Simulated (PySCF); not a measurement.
# Quadrupole couplings in `[Br][Ag]1([Br])<-[NH]=CC=[NH]->1`, C$_{2}$H$_{4}$AgBr$_{2}$N$_{2}$

Geometry:
```tsv
atom	x (Å)	y (Å)	z (Å)
Ag1	-1.145	-1.189	0.029
N2	1.121	-0.789	0.128
C3	1.475	0.421	-0.021
C4	0.409	1.458	-0.019
N5	-0.793	1.066	-0.124
H6	1.866	-1.488	0.101
H7	2.520	0.744	-0.145
H8	0.705	2.514	0.068
H9	-1.516	1.788	-0.096
Br10	-3.599	-0.968	0.323
Br11	-0.944	-3.643	-0.213
```

Spin multiplicity 2.

Method: field gradients with picture change at PBE0/pcH-1 (dyall-v2z on Ag, dyall-v2z on Br), 2c X2C, spin–orbit coupling included (SNSO), no solvent, Gaussian nuclear model, structure from PBE0-D3(BJ)/def2-SVP; PySCF 2.14.0.

Quadrupole moments (barn): 79Br 0.313, 14N 0.02044. With this set bromine couplings come out about 5 to 10 % above microwave values.

Q: Give Vzz, the asymmetry η and eQq/h.

A: 
| nucleus | atoms | Vzz (au) | η | eQq/h (MHz) |
| --- | --- | --- | --- | --- |
| 79Br | Br10/Br11 | 5.294 | 0.08 | 389.4 |
| 14N | N2/N5 | -0.802 | 0.59 | -3.85 |

Q: What do the heavy atoms' gradients become without picture change?

A: 
```json
{"atoms": "Ag1", "with picture change": "0.576", "without": "0.817"}
{"atoms": "Br10/Br11", "with picture change": "5.294", "without": "5.469"}
```

Vzz in au. Without picture change the untransformed operator acts on decoupled orbitals, whose amplitude near the nucleus is too large.

The PySCF run behind this (11 atoms in its input) took 30 min (wall time) on one thread of Arm Neoverse V2, with a peak memory of 2.4 GiB. The host was shared, so the time is rough.
